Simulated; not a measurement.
The numbers below are computed, except where a source is named.
Species: the einsteinium ion Es14+. Configuration: [Hg] 5f4 6p1.

Code: a radial shooting solver on a logarithmic mesh with Libxc functionals. Model: scalar-relativistic Kohn-Sham, LDA (Slater exchange, VWN5 correlation), spin-polarised, spherical densities, finite nucleus; open shells are filled with parallel spins first (spin-orbit coupling, left out, can overturn this in heavy ions); Fermi nuclear charge, rms radius 5.85 fm (estimated from 0.836 A^(1/3) + 0.57 fm).

Energy parts (hartree):
total: -33722.0452
kinetic: 40977.3784
electron-nucleus: -85765.6497
Hartree: 11579.6521
exchange-correlation: -513.4260

Orbitals (lengths in bohr, moments of r in powers of bohr; <r^-3> diverges for s and p1/2; r(90%) holds 90 % of the orbital's charge):
| orbital | occ. | eigenvalue (hartree) | r(90%) | <r^-3> | <r^4> |
|---|---|---|---|---|---|
| 1s up | 1 | -5113.843 | 0.0228 | - | 1.315e-07 |
| 1s down | 1 | -5113.840 | 0.0228 | - | 1.315e-07 |
| 2s up | 1 | -992.1543 | 0.0803 | - | 0.00001732 |
| 2s down | 1 | -992.1504 | 0.0803 | - | 0.00001732 |
| 2p up | 3 | -803.5759 | 0.0799 | 65270 | 0.00001708 |
| 2p down | 3 | -803.5714 | 0.0799 | 65270 | 0.00001708 |
| 3s up | 1 | -263.5936 | 0.195 | - | 0.0006090 |
| 3s down | 1 | -263.5613 | 0.195 | - | 0.0006089 |
| 3p up | 3 | -212.1159 | 0.207 | 16300 | 0.0007708 |
| 3p down | 3 | -212.0819 | 0.207 | 16300 | 0.0007707 |
| 3d up | 5 | -172.2850 | 0.195 | 1685 | 0.0006015 |
| 3d down | 5 | -172.2570 | 0.195 | 1685 | 0.0006013 |
| 4s up | 1 | -77.04306 | 0.406 | - | 0.01183 |
| 4s down | 1 | -77.01808 | 0.406 | - | 0.01183 |
| 4p up | 3 | -60.25508 | 0.446 | 4466 | 0.01708 |
| 4p down | 3 | -60.23117 | 0.446 | 4466 | 0.01706 |
| 4d up | 5 | -45.09197 | 0.471 | 427.3 | 0.02095 |
| 4d down | 5 | -45.06559 | 0.471 | 427.3 | 0.02091 |
| 4f up | 7 | -29.67283 | 0.475 | 98.52 | 0.02132 |
| 4f down | 7 | -29.63775 | 0.474 | 98.55 | 0.02124 |
| 5s up | 1 | -24.98093 | 0.806 | - | 0.1871 |
| 5s down | 1 | -24.88056 | 0.805 | - | 0.1859 |
| 5p up | 3 | -19.51115 | 0.912 | 1187 | 0.3044 |
| 5p down | 3 | -19.39106 | 0.911 | 1194 | 0.3022 |
| 5d up | 5 | -14.19479 | 1.05 | 99.59 | 0.5190 |
| 5d down | 5 | -14.05911 | 1.04 | 100.3 | 0.5151 |
| 6s up | 1 | -10.50633 | 1.54 | - | 2.510 |
| 6s down | 1 | -10.35525 | 1.54 | - | 2.534 |
| 5f up | 4 | -9.07416 | 1.29 | 16.70 | 1.175 |
| 5f down | 0 | -8.92549 | 1.29 | 16.82 | 1.176 |
| 6p up | 1 | -8.70416 | 1.75 | 337.9 | 4.150 |
| 6p down | 0 | -8.56549 | 1.76 | 333.4 | 4.233 |
| 6d up | 0 | -6.82584 | 2.03 | 28.70 | 7.554 |
| 6d down | 0 | -6.71094 | 2.05 | 27.94 | 7.817 |
| 7s up | 0 | -5.80422 | 2.58 | - | 20.23 |
| 7s down | 0 | -5.73719 | 2.60 | - | 20.91 |

The highest occupied level is 6p up at -236.85 eV. The configuration is held as typed, so some empty levels lie below it. The electron density at the nucleus is 1.25e+07 e/bohr^3 (large components only). The spin density at the nucleus is -69.59 e/bohr^3 (1s -4.26, 2s -4.36, 3s -21.99, 4s 15.51, 5s -76.44, 6s 21.96).

The calculation behind this took 0.35 s of wall time on one thread (processor not recorded).
